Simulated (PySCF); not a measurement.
Ligands exchanged one at a time, In N(CH3)2-H. All species are isolated molecules in the gas phase. One relaxed conformer stands for each flexible species; it need not be the lowest. Strings in code marks are SMILES.

Method: PySCF with CAM-B3LYP-D3(BJ)/def2-TZVP // CAM-B3LYP-D3(BJ)/def2-SVP. Excitations are Tamm–Dancoff values on a coarser integration grid. The basis has no diffuse functions, so Rydberg states are missing or too high.

```json
[
 {"species": "0 of 3 N(CH3)2 replaced by H (`C[N](C)[In]([N](C)C)[N](C)C`)", "brightest of the four lowest singlets (TDA) (eV)": "4.85", "HOMO–LUMO gap (eV)": "7.40", "HOMO (eV)": "[?]", "T1 excitation (TDA) (eV)": "3.64"},
 {"species": "1 of 3 N(CH3)2 replaced by H (`C[N](C)[InH][N](C)C` (C–N–In–N torsion -170°, N–In–N–C torsion 9°))", "brightest of the four lowest singlets (TDA) (eV)": "4.43", "HOMO–LUMO gap (eV)": "6.99", "HOMO (eV)": "-6.93", "T1 excitation (TDA) (eV)": "[?]"},
 {"species": "2 of 3 N(CH3)2 replaced by H (`[N]([InH2])(C)C`)", "brightest of the four lowest singlets (TDA) (eV)": "4.37", "HOMO–LUMO gap (eV)": "6.81", "HOMO (eV)": "-7.27", "T1 excitation (TDA) (eV)": "3.26"},
 {"species": "3 of 3 N(CH3)2 replaced by H (`[InH3]`)", "brightest of the four lowest singlets (TDA) (eV)": "–", "HOMO–LUMO gap (eV)": "[?]", "HOMO (eV)": "-9.55", "T1 excitation (TDA) (eV)": "–"}
]
```

### Question
Complete the blanks.

### Answer

- 0 of 3 N(CH3)2 replaced by H (`C[N](C)[In]([N](C)C)[N](C)C`), HOMO (eV): -6.97
- 1 of 3 N(CH3)2 replaced by H (`C[N](C)[InH][N](C)C` (C–N–In–N torsion -170°, N–In–N–C torsion 9°)), T1 excitation (TDA) (eV): 3.65
- 3 of 3 N(CH3)2 replaced by H (`[InH3]`), HOMO–LUMO gap (eV): 8.42
